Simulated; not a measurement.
Problem. The table gives one normalised radial function P(r) = r R(r) (large component) of Og21+ in [Hg] 5f14 6p(1/2: 1, 3/2: 2) (r in bohr). Calculated with a radial shooting solver on a logarithmic mesh with Libxc functionals: Dirac Kohn-Sham, PBE, spin-unpolarised, spherical densities, finite nucleus; Fermi nuclear charge, rms radius 6.14 fm (estimated from 0.836 A^(1/3) + 0.57 fm).

r,P
0.001983,0.0004
0.00229,0.0006
0.002624,0.0009
0.00303,0.0013
0.003472,0.0019
0.004009,0.0028
0.004593,0.0041
0.005305,0.0060
0.006078,0.0086
0.007019,0.0126
0.008042,0.0179
0.009287,0.0258
0.01064,0.0363
0.01229,0.0515
0.01408,0.0710
0.01626,0.0988
0.01863,0.1333
0.02151,0.1803
0.02465,0.2359
0.02846,0.3074
0.03261,0.3858
0.03766,0.4772
0.04315,0.5648
0.04983,0.6477
0.05709,0.7015
0.06593,0.7124
0.07554,0.6592
0.08724,0.5176
0.09995,0.2970
0.1154,-0.0165
0.1322,-0.3532
0.1527,-0.6892
0.175,-0.9117
0.2021,-0.9671
0.2315,-0.8009
0.2674,-0.3942
0.3063,0.1467
0.3538,0.7645
0.4053,1.2586
0.4681,1.5699
0.5363,1.6168
0.6193,1.4349
0.7096,1.1265
0.8195,0.7618
0.9388,0.4608
1.084,0.2320
1.242,0.1033
1.435,0.0362
1.644,0.0109
1.898,0.0024
2.175,0.0004
2.511,0.0000
2.877,0.0000

Which n and l does it have? It may be an empty orbital.

Solution. n = 5, l = 2: the number of nodes gives n - l - 1 = 2, the rise at small r points to l (this Dirac orbital starts outside the nucleus as r^gamma with gamma = sqrt((l + 1)^2 - (Z/c)^2) = 2.87; the j = 5/2 orbital of l + 1 starts with the same power, but with a smaller coefficient, and then steepens), and the extent must fit the shell. The curve is that of 5d5/2; the two j differ most near the nucleus, where j = l - 1/2 has the larger amplitude, and in heavy atoms j = l - 1/2 is also the more compact. 5d5/2: eigenvalue -778.19 eV, 2 radial nodes at r = 0.115, 0.296 bohr, <r> = 0.539 bohr, 90 % of the charge inside 0.772 bohr.

Run time: the run behind this took 0.28 s (wall time) on one thread (processor not recorded).
